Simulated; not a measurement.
Consider the redistribution: `N[SiH](F)[CH2][AlH2]` + `CN[SiH](N)F` → `N[Si@H](F)N[Si@H](N)F` + `C[CH2][AlH2]`.

Calculated with an electronic-structure code (gas phase, PBE0-D4/def2-TZVP geometries, no zero-point term in ΔE). CCSD(T)/CBS adds triple-zeta CCSD(T) − MP2 to the extrapolated MP2 energy (def2 sets, frozen cores). Functionals use def2-TZVPP. B3LYP here is the variant with VWN-RPA as its local correlation; programs differ in this. Each species was taken in one conformer, which may not be the lowest. Close contacts that the SMILES don't draw, and that count in the energies: Al···F 2.03 Å in `N[SiH](F)[CH2][AlH2]`.

CCSD(T)/CBS gives -58.3 kJ/mol.

(1) Another level gave -72.6 kJ/mol. Which?
A. ωB97X-V/def2-TZVPP
B. B3LYP/def2-TZVPP
C. HF/def2-TZVPP
D. SCS-MP2/def2-TZVPP

Largest T1 diagnostic among the species: 0.011.

## Answers

(1) C. HF/def2-TZVPP -72.6, B3LYP -57.7, SCS-MP2/def2-TZVPP -61.7, ωB97X-V -53.5 kJ/mol.

From PBE to PBE0 (25 % exact exchange), in def2-TZVPP and without D4, ΔE moves by −3.9 kJ/mol. The D4 term adds −4.0 kJ/mol with B3LYP and −2.4 kJ/mol with PBE0; it sums over pairs of atoms, weighted by their polarisabilities, and B3LYP, whose exchange is more repulsive, gets the larger term. In def2-TZVPP, CCSD(T) changes the Hartree–Fock value by +13.4 kJ/mol (the triples alone add +2.2 kJ/mol) and MP2 changes it by +11.8 kJ/mol.

CCSD(T)/CBS has its own doubt, a few kJ/mol and more with outer-core shells, so smaller differences from it don't rank the levels.

Wall-clock times of runs on species here (10 to 14 atoms): PBE0-D4/def2-TZVPP single point (4 runs), 1.3 to 2.2 s each on 2 to 4 threads, plus one NVIDIA H100 GPU for one of the runs; PBE0-D4/def2-TZVP vibrational analysis (2 runs), 58 to 85 s each on 2 to 4 threads. They ran on various AMD EPYC and Intel Xeon processors (where recorded). Some hosts and some GPUs were shared, and the program was a development build.
